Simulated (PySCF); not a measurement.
BrH₅N₂Si, SMILES N[SiH](N)Br. Atoms are numbered in the order given.

```xyz
9

Si    -0.4003    -0.5893     0.7367
N     -1.5225    -1.4214    -0.2581
N      0.7472    -1.7320     1.2992
Br     0.3825     1.0637    -0.6106
H     -0.8809     0.1295     1.9451
H     -2.0367    -0.9388    -0.9865
H     -2.0033    -2.2484     0.0816
H      1.2220    -2.3399     0.6376
H      1.3416    -1.5066     2.0912
```

The structure is a stationary point at B3LYP-D3(BJ)/def2-SVP. This is a generated structure with no PubChem entry under its InChIKey; it may be hypothetical. The values are those of a single conformer.

Computed with PBE/def2-TZVP in PySCF.

ESP charges are fitted to the potential on shells at 1.4 to 2.0 van der Waals radii. Atomic charges (e):

| atom | IAO | meta-Löwdin | Löwdin | ESP fit | Mulliken |
|---|---|---|---|---|---|
| Si1 | 1.05 | 0.90 | -0.24 | 0.45 | 0.50 |
| N2 | -0.85 | -0.72 | -0.24 | -0.83 | -0.56 |
| N3 | -0.84 | -0.71 | -0.23 | -0.79 | -0.56 |
| Br4 | -0.32 | -0.32 | 0.11 | -0.20 | -0.27 |
| H5 | -0.16 | -0.12 | -0.04 | -0.05 | -0.04 |
| H6 | 0.28 | 0.25 | 0.16 | 0.35 | 0.24 |
| H7 | 0.28 | 0.24 | 0.16 | 0.38 | 0.23 |
| H8 | 0.28 | 0.24 | 0.16 | 0.36 | 0.23 |
| H9 | 0.28 | 0.24 | 0.16 | 0.34 | 0.23 |

Computed Mayer and Wiberg (Löwdin basis) orders of the bonds:
```json
[
 {"bond": "Si1–N2", "Mayer": "1.22", "Wiberg": "1.57"},
 {"bond": "Si1–N3", "Mayer": "1.22", "Wiberg": "1.59"},
 {"bond": "Si1–Br4", "Mayer": "1.06", "Wiberg": "1.66"},
 {"bond": "Si1–H5", "Mayer": "0.92", "Wiberg": "0.90"},
 {"bond": "N2–H6", "Mayer": "0.91", "Wiberg": "0.95"},
 {"bond": "N2–H7", "Mayer": "0.91", "Wiberg": "0.95"},
 {"bond": "N3–H8", "Mayer": "0.91", "Wiberg": "0.95"},
 {"bond": "N3–H9", "Mayer": "0.91", "Wiberg": "0.95"}
]
```
